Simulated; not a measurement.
Computed with an electronic-structure code on PBE0-D4/def2-TZVP structures; ΔE is electronic, products minus reactants. CCSD(T)/CBS is the MP2 limit (def2-TZVPP, def2-QZVPP) plus CCSD(T) − MP2 in def2-TZVPP, frozen cores. DFT in def2-TZVPP. Each species was taken in one conformer, which may not be the lowest.

`CC[BH][AlH][CH3]` + `OC(F)F` → `CCOC(F)F` + `[BH2][AlH][CH3]`  (substitution at a C–B bond)

`CC[BH][AlH][CH3]`:

```xyz
15

C    -0.989    1.355    1.306
C    -1.721    0.588    0.183
B    -0.654    0.485   -0.959
Al    0.634   -1.173   -1.321
C     2.273   -1.455   -0.277
H    -0.686    2.352    0.978
H    -1.640    1.472    2.175
H    -0.090    0.830    1.642
H    -2.600    1.169   -0.113
H    -2.071   -0.369    0.580
H    -0.512    1.497   -1.604
H     0.262   -2.239   -2.457
H     2.017   -1.703    0.760
H     2.897   -2.263   -0.664
H     2.881   -0.546   -0.231
```

`OC(F)F`:

Cartesian coordinates in Å:
```
O -0.765 0.178 0.754
C 0.193 -0.267 -0.079
F 1.313 0.492 0.003
F -0.204 -0.196 -1.373
H -0.974 1.093 0.528
H 0.437 -1.301 0.168
```

`CCOC(F)F`:

Cartesian coordinates in Å:
```
C -1.101 -0.231 1.407
C 0.112 -0.272 0.517
O -0.184 0.463 -0.668
C 0.775 0.397 -1.613
F 0.288 0.961 -2.724
F 1.877 1.107 -1.248
H -1.350 0.799 1.668
H -0.906 -0.783 2.328
H -1.963 -0.680 0.909
H 0.366 -1.306 0.246
H 0.980 0.172 1.014
H 1.105 -0.627 -1.835
```

`[BH2][AlH][CH3]`:

Cartesian coordinates in Å:
```
B 0.700 1.559 1.093
Al 0.320 0.292 -0.562
C -0.725 -1.361 -0.435
H -0.025 2.465 1.404
H 1.661 1.442 1.804
H 0.897 0.698 -1.997
H -0.997 -1.639 0.586
H -1.652 -1.258 -1.010
H -0.179 -2.198 -0.882
```

| level | ΔE (kJ/mol) |
| --- | --- |
| PBE-D4 | 77.1 |
| MP2/def2-TZVPP | 76.1 |
| HF/def2-QZVPP | 51.1 |
| CCSD/CBS(def2) | 69.7 |

(1) What does CCSD(T)/CBS give? (Best estimate.)

Largest T1 diagnostic among the species: 0.012.

## Answers

(1) Computed: +71.7 kJ/mol. The listed levels differ from it by 5.4, 4.4, -20.6, -2.0 kJ/mol.

In def2-TZVPP, CCSD(T) changes the Hartree–Fock value by +17.8 kJ/mol (the triples alone add +1.9 kJ/mol) and MP2 changes it by +24.5 kJ/mol.

CCSD(T)/CBS has its own doubt, a few kJ/mol and more with outer-core shells, so smaller differences from it don't rank the levels.

Wall times of runs on species here (6 to 15 atoms): PBE-D4/def2-TZVPP single point (4 runs), 1.4 to 3.5 s each; PBE0-D4/def2-TZVPP single point (4 runs), 1.4 to 4.1 s each; PBE0-D4/def2-TZVP relaxation (4 runs), 12 to 93 s each; MP2/def2-QZVPP single point (4 runs), 7.5 to 42 s each; PBE0-D4/def2-TZVP vibrational analysis (3 runs), 39 s to 3.2 min each; CCSD(T)/def2-TZVPP single point (4 runs), 18 s to 19 min each. They ran on 2 to 4 threads of Arm Neoverse V1 (where recorded). Some hosts were shared, and the program was a development build.
